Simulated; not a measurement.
Os3.75+, configuration [Xe] 4f14 5d(up 3.25, down 1) (fractional occupations, a model configuration). Calculated with a radial shooting solver on a logarithmic mesh with Libxc functionals: scalar-relativistic Kohn-Sham, LDA (Slater exchange, Perdew-Wang correlation), spin-polarised, spherical densities, point nucleus.

Normalised radial functions P(r) = r R(r), r in bohr:

| r | 5p up | 5d up | 5d down |
|---|---|---|---|
| 0.001348 | 0.0033 | 0.0000 | 0.0000 |
| 0.001783 | 0.0052 | 0.0000 | 0.0000 |
| 0.002378 | 0.0084 | 0.0001 | 0.0001 |
| 0.003172 | 0.0135 | 0.0001 | 0.0001 |
| 0.004197 | 0.0213 | 0.0003 | 0.0003 |
| 0.005598 | 0.0338 | 0.0007 | 0.0007 |
| 0.007407 | 0.0521 | 0.0014 | 0.0014 |
| 0.009879 | 0.0798 | 0.0031 | 0.0031 |
| 0.01307 | 0.1171 | 0.0064 | 0.0064 |
| 0.01743 | 0.1663 | 0.0131 | 0.0131 |
| 0.02307 | 0.2197 | 0.0257 | 0.0258 |
| 0.03076 | 0.2656 | 0.0492 | 0.0493 |
| 0.04103 | 0.2738 | 0.0887 | 0.0888 |
| 0.05429 | 0.2089 | 0.1455 | 0.1458 |
| 0.07241 | 0.0415 | 0.2168 | 0.2172 |
| 0.09581 | -0.1904 | 0.2735 | 0.2740 |
| 0.1278 | -0.3755 | 0.2680 | 0.2684 |
| 0.1691 | -0.3277 | 0.1473 | 0.1474 |
| 0.2255 | 0.0285 | -0.0972 | -0.0975 |
| 0.2984 | 0.4572 | -0.3441 | -0.3448 |
| 0.398 | 0.5482 | -0.4141 | -0.4144 |
| 0.5308 | 0.0766 | -0.1784 | -0.1774 |
| 0.7023 | -0.6241 | 0.2604 | 0.2628 |
| 0.9367 | -1.0652 | 0.6929 | 0.6943 |
| 1.239 | -0.9910 | 0.8896 | 0.8873 |
| 1.653 | -0.5990 | 0.8031 | 0.7992 |
| 2.187 | -0.2414 | 0.5359 | 0.5365 |
| 2.917 | -0.0568 | 0.2468 | 0.2525 |
| 3.86 | -0.0074 | 0.0746 | 0.0791 |
| 5.148 | -0.0004 | 0.0120 | 0.0135 |

5p up: eigenvalue -92.954 eV, 3 radial nodes at r = 0.0764, 0.222, 0.548 bohr, <r> = 1.15 bohr, 90 % of the charge inside 1.67 bohr. 5d up: eigenvalue -45.811 eV, 2 radial nodes at r = 0.203, 0.600 bohr, <r> = 1.55 bohr, 90 % of the charge inside 2.32 bohr. 5d down: eigenvalue -44.203 eV, 2 radial nodes at r = 0.203, 0.599 bohr, <r> = 1.56 bohr, 90 % of the charge inside 2.34 bohr.

Time and hardware: the run behind this needed 0.39 s of wall time on one thread (processor not recorded).
